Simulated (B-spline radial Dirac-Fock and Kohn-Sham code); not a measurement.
# Ionisation of each subshell: Es

System: the Es atom, [Rn] 5f11 7s2; nuclear rms radius 5.8505 fm (A = 252).

These are calculated numbers from an atomic code on a B-spline grid; the model is Dirac-Fock (average of configuration) total-energy differences with a finite nucleus, the Breit interaction including its frequency dependence, and self-energy and vacuum-polarisation corrections. Correlation energy is missing from these numbers. Energies are counted from the vacuum level. Subshells whose hole state is unreliable or did not converge are left out.

All terms are in eV, carry their sign (relaxation lowers the binding energy) and add up to the binding energy; ⟨r⟩ is the mean radius of the orbital in the initial state.

| subshell | −ε (Koopmans) | relaxation | Breit | self-energy | vacuum polarisation | binding energy | ⟨r⟩ (bohr) |
| --- | --- | --- | --- | --- | --- | --- | --- |
| 1s | 139468.4 | -115.42 | -622.24 | -463.36 | 129.65 | 138397.0 | 0.012 |
| 2s | 27005.5 | -70.52 | -80.39 | -79.88 | 21.86 | 26796.6 | 0.050 |
| 2p1/2 | 26085.8 | -76.94 | -133.28 | -10.17 | 3.38 | 25868.7 | 0.040 |
| 2p3/2 | 20531.1 | -69.23 | -66.63 | -7.45 | -0.62 | 20387.2 | 0.052 |
| 3s | 7065.1 | -42.08 | -16.45 | -18.78 | 5.18 | 6993.0 | 0.131 |
| 3p1/2 | 6644.6 | -43.90 | -27.60 | -2.90 | 0.89 | 6571.0 | 0.123 |
| 3p3/2 | 5328.4 | -39.62 | -12.89 | -2.05 | -0.20 | 5273.7 | 0.143 |
| 3d3/2 | 4678.1 | -43.64 | -11.86 | 1.10 | -0.22 | 4623.4 | 0.123 |
| 3d5/2 | 4425.0 | -42.30 | -7.88 | 0.48 | -0.20 | 4375.1 | 0.129 |
| 4s | 1922.8 | -22.05 | -3.97 | -5.14 | 1.43 | 1893.0 | 0.284 |
| 4p1/2 | 1727.4 | -22.33 | -6.76 | -0.70 | 0.23 | 1697.8 | 0.281 |
| 4p3/2 | 1367.6 | -20.04 | -2.69 | -0.48 | -0.07 | 1344.4 | 0.318 |
| 4d3/2 | 1059.9 | -20.50 | -2.13 | 0.34 | -0.07 | 1037.6 | 0.312 |
| 4d5/2 | 995.3 | -19.85 | -1.14 | 0.18 | -0.07 | 974.4 | 0.323 |
| 5s | 456.0 | -10.78 | -0.95 | -1.34 | 0.37 | 443.3 | 0.583 |
| 5p1/2 | 373.9 | -10.45 | -1.57 | -0.14 | 0.05 | 361.8 | 0.602 |
| 5p3/2 | 282.5 | -8.99 | -0.52 | -0.08 | -0.03 | 272.9 | 0.679 |
| 5d3/2 | 160.0 | -8.01 | -0.30 | 0.11 | -0.02 | 151.8 | 0.747 |
| 5d5/2 | 146.0 | -7.56 | -0.09 | 0.07 | -0.02 | 138.4 | 0.775 |
| 5f | 11.77 | -4.61 | 0.11 | 0.06 | -0.01 | 7.32 | 1.154 |
| 6s | 69.57 | -3.10 | -0.17 | -0.25 | 0.07 | 66.12 | 1.300 |
| 6p1/2 | 42.92 | -2.77 | -0.24 | -0.01 | 0.00 | 39.91 | 1.440 |
| 6p3/2 | 27.63 | -1.97 | -0.05 | 0.01 | -0.01 | 25.60 | 1.722 |
| 7s | 5.48 | -0.20 | -0.01 | -0.01 | 0.00 | 5.26 | 4.184 |

For the deepest level, K (1s), the Breit terms make up -0.450 % of the binding energy, QED -0.241 % and orbital relaxation -0.083 %.

Spin-orbit splittings: 2p 5481.6 eV, 3p 1297.4 eV, 3d 248.4 eV, 4p 353.5 eV, 4d 63.13 eV, 5p 88.95 eV, 5d 13.39 eV.

Going to the tabulated ground configuration of the next ion removes an electron from Q1 (7s), computed at 5.26 eV. NIST lists 6.3684 eV as the ionisation energy of this species (measured), +1.11 eV from the computed value. Where a p, d or f shell is open in either ion the computed value averages over both j values and all terms, while the table refers to the lowest levels; that difference holds spin-orbit splitting (largest in heavy or highly charged ions), term energies where several electrons share open shells, and correlation, and it can reach 10 % or more.
